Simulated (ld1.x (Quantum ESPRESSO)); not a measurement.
What the settings do to the TM potential of radium (Ra)

Base potential:

Ra (Z = 88), norm-conserving Troullier–Martins (Kleinman–Bylander form), made with ld1.x (Quantum ESPRESSO) 7.5 (PBE, scalar-relativistic). Core [Rn], reference 6d0 7s1.75 7p0.25. Waves: 7s (bound): rc 3.55 bohr; 7p (bound): rc 3.40 bohr; 6d (bound, empty): rc 4.20 bohr. Local part: all-electron potential smoothed inside 2.80 bohr (lloc = -2). Core correction: Bessel-smoothed model core inside 2.25 bohr.

Cutoffs, loose and tight: the cutoffs (Ry, on a coarse ladder) from which the occupation-weighted sum of valence levels, in a spherical-Bessel basis at the reference potential, stays within 10 and 1 mRy of its value at 400 Ry. They do not see the model core or the augmentation charge, which bear on the density cutoff. Test errors are all-electron minus pseudo excitation energies from the reference, over the configurations 6d0 7s2 7p0; 6d0 7s1 7p0; 6d0 7s1.5 7p0; 6d0.5 7s1.5 7p0; 6d0 7s1 7p1; 6d1 7s1 7p0; 6d0 7s0 7p1. A dash means not determined; rows that change the core or the reference have their own tests. The largest error is taken over the tests solved by every variant that gives reliable tests at all: 6d0 7s1 7p0; 6d0 7s1.5 7p0; 6d0 7s2 7p0; 6d0.5 7s1.5 7p0; 6d1 7s1 7p0.

A true bound ghost makes a file unfit for plane-wave use even where its test errors are small: the radial tests pick states by their node count and pass the ghost by. Where a test does run into it, the solver fails or the error is huge.

```csv
change,outcome,"cutoff, loose","cutoff, tight",bound ghosts,largest test error (meV)
base,generated,6 Ry,21 Ry,"p, s",-21
core correction none,generated,6 Ry,21 Ry,"p, s",+126
core correction Bessel-smoothed model core inside 1.50 bohr,generated,6 Ry,21 Ry,"p, s",-21
core correction Bessel-smoothed model core inside 1.98 bohr,generated,6 Ry,21 Ry,"p, s",-21
core correction Bessel-smoothed model core inside 2.28 bohr,generated,6 Ry,21 Ry,"p, s",-21
core correction Bessel-smoothed model core inside 2.70 bohr,generated,6 Ry,21 Ry,"p, s",-21
core correction Bessel-smoothed model core inside 3.18 bohr,generated,6 Ry,21 Ry,"p, s",-20
core correction Bessel-smoothed model core inside 3.50 bohr,generated,6 Ry,21 Ry,"p, s",-19
core correction Bessel-smoothed model core inside 4.14 bohr,generated,6 Ry,21 Ry,"p, s",-13
```

Run times: 9 timed runs behind this took 2.1 to 3.1 s of wall time each (median 2.1 s), on one thread (processor not recorded).
